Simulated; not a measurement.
Re III, configuration [Xe] 4f14 5d5. Method: scalar-relativistic Kohn-Sham, LDA (Slater exchange, Perdew-Wang correlation), spin-polarised, spherical densities, point nucleus; open shells are filled with parallel spins first (spin-orbit coupling, left out, can overturn this in heavy ions); computed with a radial shooting solver on a logarithmic mesh with Libxc functionals.

Local quantities along the radius. ELF = 1/(1 + alpha^2) is the electron localisation function; alpha = (tau - tau_W)/tau_unif compares the Pauli kinetic energy density with that of the uniform gas (summed over spins). tau is taken from the large components.

```
   r/bohr * ELF (the largest magnitude, 0.999, reaches the edge; | marks zero)
 0.001915 |                                                      *
 0.002575 |                                                      *
 0.003489 |                                                      *
 0.004691 |                                                      *
 0.006358 |                                                      *
 0.008548 |                                                     *
  0.01158 |                                                  *
  0.01558 |                                        *
  0.02094 |                       *
  0.02838 |                  *
  0.03816 |                             *
  0.05171 |                                        *
  0.06952 |                                  *
  0.09422 |                   *
   0.1267 |                           *
   0.1703 |                                       *
   0.2308 |                       *
   0.3103 |                  *
   0.4206 |                                      *
   0.5655 |                                *
   0.7664 |                  *
     1.03 |                           *
    1.385 |                                  *
    1.877 |                         *
    2.524 |             *
    3.421 |   *
    4.599 *
    6.233 *
```

On this mesh the ELF has minima near r = 0.024, 0.094, 0.27, 0.77 bohr, which separate the shells, and maxima near 0.052 (0.74), 0.17 (0.72), 0.49 (0.70), 1.4 (0.64).

The run behind this took 0.33 s of wall time on one thread (processor not recorded).
